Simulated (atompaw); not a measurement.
# Cutoff test, Xe, PAW (atompaw)

- Element: Xe (Z = 54)
- Generator: atompaw 4.2.0.5
- Type: PAW
- Functional: PBE
- Relativity: non-relativistic
- Frozen core: [Kr]
- Valence charge: 18
- Reference configuration: 4d10 5s2 5p6
- Partial waves: 5s (bound): rc 1.45 bohr; 5s channel at 1.5 Ry: rc 2.00 bohr; 5p (bound): rc 2.00 bohr; 5p channel at 1.75 Ry: rc 2.00 bohr; 4d (bound): rc 1.05 bohr; 4d channel at -4.15 Ry: rc 1.05 bohr
- Local potential: bessel scheme, radius 1.80 bohr
- Core correction: smooth core density matched at 1.30 bohr
- Augmentation charge: besselshape compensation charge, radius 1.18 bohr; PAW radius 2.00 bohr; waves and projectors: custom rrkj gramschmidtortho

The pseudo-atom Hamiltonian at the reference potential is diagonalised in spherical Bessel functions j_l(qr) that vanish at 20 bohr, with q² up to the cutoff. All-electron valence levels (Ry): 5s -1.3293, 5p -0.6093, 4d -4.5680.

Question: How do the lowest levels (Ry) of each channel move with the cutoff, and are there ghosts?

Answer:

```json
{"cutoff (Ry)": "8", "s #1": "-1.3031", "p #1": "-0.6072", "d #1": "-0.1855", "f #1": "0.1168", "Σ f·Δε (mRy)": "43891.6"}
{"cutoff (Ry)": "18", "s #1": "-1.3261", "p #1": "-0.6091", "d #1": "-1.2270", "f #1": "0.1168", "Σ f·Δε (mRy)": "33418.4"}
{"cutoff (Ry)": "35", "s #1": "-1.3286", "p #1": "-0.6093", "d #1": "-2.9180", "f #1": "0.1168", "Σ f·Δε (mRy)": "16502.4"}
{"cutoff (Ry)": "55", "s #1": "-1.3290", "p #1": "-0.6093", "d #1": "-4.2331", "f #1": "0.1168", "Σ f·Δε (mRy)": "3350.3"}
{"cutoff (Ry)": "80", "s #1": "-1.3292", "p #1": "-0.6093", "d #1": "-4.5426", "f #1": "0.1168", "Σ f·Δε (mRy)": "255.9"}
{"cutoff (Ry)": "120", "s #1": "-1.3292", "p #1": "-0.6093", "d #1": "-4.5662", "f #1": "0.1168", "Σ f·Δε (mRy)": "18.9"}
{"cutoff (Ry)": "200", "s #1": "-1.3292", "p #1": "-0.6093", "d #1": "-4.5679", "f #1": "0.1168", "Σ f·Δε (mRy)": "1.9"}
{"cutoff (Ry)": "350", "s #1": "-1.3292", "p #1": "-0.6093", "d #1": "-4.5681", "f #1": "0.1168", "Σ f·Δε (mRy)": "0.1"}
{"cutoff (Ry)": "400", "s #1": "-1.3292", "p #1": "-0.6093", "d #1": "-4.5681", "f #1": "0.1168", "Σ f·Δε (mRy)": "0.0"}
```

Result: no extra level below or beside the all-electron valence levels (s, p, d, f tested); 10 mRy is reached at 140 Ry and 1 mRy at 260 Ry.

Cost: the atompaw run behind this took 0.62 s of wall time on one thread (processor not recorded).
